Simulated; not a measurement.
Results of a calculation; reference values are marked as such.
Species: Ac71+. Configuration: [Ar] (the NIST ground configuration).

Code: a radial shooting solver on a logarithmic mesh with Libxc functionals. Model: scalar-relativistic Kohn-Sham, PBE, spin-polarised, spherical densities, finite nucleus; Fermi nuclear charge, rms radius 5.6697 fm.

Energy parts (hartree):
| part | energy |
|---|---|
| total | -19696.8790 |
| kinetic | 23668.8390 |
| electron-nucleus | -45010.1717 |
| Hartree | 1869.7927 |
| exchange-correlation | -225.3390 |

Orbitals (lengths in bohr, moments of r in powers of bohr):
orbital  occ.  eigenvalue (hartree)      <r>  <1/r>
1s          2             -4152.223  0.01433  115.7
2s          2             -940.6671  0.05975  27.47
2p          6             -825.5179  0.05506  23.33
3s          2             -369.2224   0.1465  10.82
3p          6             -336.0463   0.1473  9.652

The highest occupied level is 3p at -9144.3 eV. For comparison, the ionisation energy in NIST's Atomic Spectra Database is 8970 eV (theoretical). In exact Kohn-Sham theory the highest level is minus the ionisation energy, but local and semilocal functionals leave it too shallow, through self-interaction and a potential that decays too fast; potentials with the right tail come closer. The electron density at the nucleus is 5.29e+06 e/bohr^3 (large components only).

Beside tabulated values, note that scalar-relativistic runs lack spin-orbit coupling.

Timing: the run behind this took 0.1 s (wall time) on one thread (processor not recorded).
